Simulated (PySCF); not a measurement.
Si(Cl)2(I)(Me) (CH₃Cl₂ISi), SMILES C[Si](Cl)(Cl)I.

Coordinates come from a B3LYP-D3(BJ)/def2-SVP optimisation. The def2 effective core potentials stand for the cores of I; spin–orbit coupling is left out.

Two levels are set side by side: TDA-PBE/def2-SVPD (PySCF) and TDA-CAM-B3LYP/def2-SVPD (PySCF). Vertical, same geometry. The lowest singlet is HOMO→LUMO 99 % with PBE and HOMO→LUMO 95 % with the other functional; states are paired by order. Differences are taken from unrounded values.

| quantity | TDA-CAM-B3LYP | TDA-PBE | TDA-PBE minus TDA-CAM-B3LYP |
|---|---|---|---|
| lowest singlet excitation (eV) | 5.45 | 4.93 | -0.52 |
| lowest triplet excitation (TDA) (eV) | 4.93 | 4.50 | -0.44 |

A lower first singlet is the usual sign of a functional without exact exchange. Differences between two approximate levels are no errors against the true value.

Rough cost on one machine, each run with all the roots and properties that it gave: TDA-CAM-B3LYP against TDA-PBE about 4 times.
